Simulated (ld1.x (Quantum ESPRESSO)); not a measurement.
# Scattering properties, ultrasoft potential for nobelium (No)

```json
{
 "Element": "No (Z = 102)",
 "Generator": "ld1.x (Quantum ESPRESSO) 7.5",
 "Type": "ultrasoft",
 "Functional": "PBE",
 "Relativity": "fully relativistic",
 "Frozen core": "[Xe] 4f14 5d10",
 "Valence charge": "24",
 "Reference configuration": "5f14 6s2 6p6 7s2 7p0",
 "Partial waves": "6s (bound): rcut 1.55, rcutus 2.10 bohr; 7s (bound): rcut 1.55, rcutus 2.10 bohr; 6p (bound): rcut 2.70, rcutus 3.10 bohr; 7p (bound, empty): rcut 2.70, rcutus 3.10 bohr; 5f (bound): rcut 1.12, rcutus 1.18 bohr; 5f channel at 4.2 Ry: rcut 1.12, rcutus 1.18 bohr; 6d channel at 0.05 Ry: rc 2.75 bohr",
 "Local potential": "the d channel",
 "Core correction": "none",
 "Augmentation charge": "PSQ, radius 1.35 bohr"
}
```

Open shells are filled in proportion to 2j + 1 (rel_dist='average').

The phase is arctan(r·u′/u) with u = r·R(r), unwrapped; energies in Ry, scanned from -7 to 5 Ry. A pole is an energy at which the radial function vanishes at the test radius. The pseudo phase is shifted by a multiple of π to meet the all-electron one at the reference energy, and phase errors are pseudo minus all-electron; the curves can meet again beyond the range given. Levels narrower than the energy grid can be missing from the lists of poles. n/a: not evaluated, since a narrow level or a reset projector energy made the automatic matching unsafe.

```
channel  radius (bohr)  reference energy (Ry)  poles, all-electron       poles, pseudo  unbroken range about the reference energy with phases within 0.05 rad  phase error 1 Ry above the reference energy (rad)
      s           3.34                  -0.30                 1.02                1.02                                                                    n/a                                                n/a
   p1/2           3.34                  -0.09          -2.82, 1.89         -2.82, 1.71                                                              below 2.3                                             -0.017
   p3/2           3.34                  -0.05          -1.55, 2.77  -1.54, -0.50, 1.80                                                            -0.3 to 0.2                                             -0.402
   d3/2           3.34                   0.05           0.55, 4.70          0.63, 4.63                                       not even at the reference energy                                             +0.028
   d5/2           3.34                   0.05           0.68, 4.93          0.63, 4.63                                       not even at the reference energy                                             -0.022
   f5/2           3.34                  -0.51          -0.49, 3.02         -0.49, 3.02                                                        the whole range                                             -0.000
   f7/2           3.34                  -0.34          -0.32, 3.08         -0.32, 3.08                                                        the whole range                                             -0.001
```

The ghost test of this file was not conclusive. Its overlap operator is not positive definite in a basis up to 400 Ry (lowest eigenvalue p3/2 -2.08), so the file is unfit for use: the generalised eigenproblem breaks down once the basis is large enough, and its test numbers describe a broken file.

Phases in the f5/2 channel:

```tsv
E (Ry)	all-electron	pseudo
-7.00	1.462	1.462
-6.48	1.458	1.458
-5.96	1.454	1.454
-5.44	1.449	1.449
-4.92	1.443	1.443
-4.40	1.437	1.437
-3.88	1.429	1.429
-3.36	1.421	1.421
-2.84	1.410	1.410
-2.32	1.396	1.396
-1.80	1.378	1.378
-1.28	1.353	1.353
-0.76	1.303	1.303
-0.24	-1.836	-1.837
0.28	-1.942	-1.942
0.80	-2.172	-2.173
1.32	-3.141	-3.146
1.84	-4.300	-4.301
2.36	-4.576	-4.576
2.88	-4.690	-4.690
3.40	-4.767	-4.767
3.92	-4.846	-4.846
4.44	-4.974	-4.974
4.96	-5.411	-5.412
```

Timing: the run behind this took 2.5 s of wall time on one thread (processor not recorded).
